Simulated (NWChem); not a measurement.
|  | SMILES | formula | geometry optimised at |
|---|---|---|---|
| A | [NH2][GeH] | GeNH3, singlet | PBE0/def2-SVP |
| B | [Cd]([F])[CH3] | CH3CdF | PBE0/def2-SVP |
| C | [SiH3][Cd][SH] | CdSiH4S | PBE0/def2-SVP |
| D | CO[Te]F | CH3FOTe | PBE0/def2-SVP |

Task: Rank by lowest singlet excitation energy, lowest first, as NWChem gives it at B3LYP/def2-SVP, full TDDFT; def2 core potentials past Kr. Flexible species stand in one conformer each, which need not be the lowest.

Result: D (2.62 eV), A (3.68 eV), C (4.33 eV), B (6.38 eV)
